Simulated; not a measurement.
All-electron atom: Fm in [Rn] 5f12 7s1 7p1 (not the ground configuration). All-electron calculation, scalar-relativistic Kohn-Sham, LDA (Slater exchange, Perdew-Wang correlation), spin-polarised, spherical densities, finite nucleus; open shells are filled with parallel spins first (spin-orbit coupling, left out, can overturn this in heavy ions); Fermi nuclear charge, rms radius 5.89 fm (estimated from 0.836 A^(1/3) + 0.57 fm). Program: a radial shooting solver on a logarithmic mesh with Libxc functionals.

Unscreened Slater integrals over Kohn-Sham orbitals (eV). They are taken over the spin-up orbitals.

integral,value
"F0(7p,7p)",4.4090
"F2(7p,7p)",2.3690
"F0(7p,7s)",5.1445
"G1(7p,7s)",2.5716
"F0(7p,5f)",5.7589
"F2(7p,5f)",0.68499
"G2(7p,5f)",0.17012
"G4(7p,5f)",0.14810
"F0(7p,6p)",5.6598
"F2(7p,6p)",1.0257
"G0(7p,6p)",0.16789
"G2(7p,6p)",0.22439
"F0(7s,7s)",6.7190
"F0(7s,5f)",8.5799
"G3(7s,5f)",0.43919
"F0(7s,6p)",8.3264
"G1(7s,6p)",0.84065
"F0(5f,5f)",22.405
"F2(5f,5f)",10.932
"F4(5f,5f)",7.0932
"F6(5f,5f)",5.1946
"F0(5f,6p)",17.379
"F2(5f,6p)",7.4515
"G2(5f,6p)",4.8372
"G4(5f,6p)",3.5435
"F0(6p,6p)",15.273
"F2(6p,6p)",8.2899

Derived for the open shells (J is the average intra-shell exchange parameter used in DFT+U). 5f: F4/F2 = 0.649, F6/F2 = 0.475, J = (286 F2 + 195 F4 + 250 F6)/6435 = 0.9026 eV. 7p: J = F2/5 = 0.4738 eV.

Cost: the calculation behind this took 0.48 s of wall time on one thread (processor not recorded).
